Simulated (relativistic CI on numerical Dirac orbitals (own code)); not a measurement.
## Radial parameters of Ds53+

Computed by Dirac-Coulomb-Breit CI, orbitals from a KLI potential per configuration, model QED (radiative potential, 1s self-energy scaled to tabulated hydrogen-like ionisation energies), unscaled Slater integrals (own radial code, finite nucleus).

Slater integrals F^k, G^k are unscaled and averaged over j, outside the closed core [Ar] 3d10; ζ comes from projecting the Hamiltonian with its Breit term on Σ l·s of the shell.

- 4s2.4p6.4d10.4f11: F^2(4f,4f) = 436460, F^4(4f,4f) = 285830, F^6(4f,4f) = 209470, ζ(4f) = 81709 cm⁻¹; <r>(4f) = 0.2429, <r^2>(4f) = 0.06715 (bohr units).
- 4s2.4p6.4d9.4f12: ζ(4d) = 386910, F^2(4f,4f) = 435920, F^4(4f,4f) = 285450, F^6(4f,4f) = 209190, F^2(4d,4f) = 384960, F^4(4d,4f) = 249600, G^1(4d,4f) = 389090, G^3(4d,4f) = 269380, G^5(4d,4f) = 198210, ζ(4f) = 81272 cm⁻¹; <r>(4d) = 0.2607, <r^2>(4d) = 0.07796, <r>(4f) = 0.2431, <r^2>(4f) = 0.06729 (bohr units).
- 4s2.4p6.4d10.4f10.5s: F^2(4f,4f) = 438770, F^4(4f,4f) = 287440, F^6(4f,4f) = 210680, ζ(4f) = 82705, G^3(4f,5s) = 63222 cm⁻¹; <r>(4f) = 0.2418, <r^2>(4f) = 0.06653, <r>(5s) = 0.42, <r^2>(5s) = 0.1973 (bohr units).

Averages of the first 10 configurations, taken without configuration mixing, which lowers the lowest level and can move excited configurations by several eV; other configurations of the list can lie among them:

| Configuration | Parity | States | Average energy above the lowest level (eV) |
| --- | --- | --- | --- |
| 4s2.4p6.4d10.4f11 | odd | 364 | 57.4 |
| 4s2.4p6.4d9.4f12 | even | 910 | 588.8 |
| 4s2.4p6.4d10.4f10.5s | even | 2002 | 533.0 |
| 4s2.4p6.4d8.4f13 | odd | 630 | 1124.5 |
| 4s2.4p6.4d10.4f9.5s2 | odd | 2002 | 1026.1 |
| 4s2.4p5.4d10.4f12 | odd | 546 | 1261.8 |
| 4s2.4p6.4d10.4f10.5p | odd | 6006 | 821.7 |
| 4s2.4p6.4d10.4f10.5d | even | 10010 | 1104.3 |
| 4s2.4p4.4d10.4f13 | odd | 210 | 2467.5 |
| 4s.4p6.4d10.4f12 | even | 182 | 1971.7 |

Run time: the run behind this took 3.3 s (wall time) on one thread (processor not recorded).
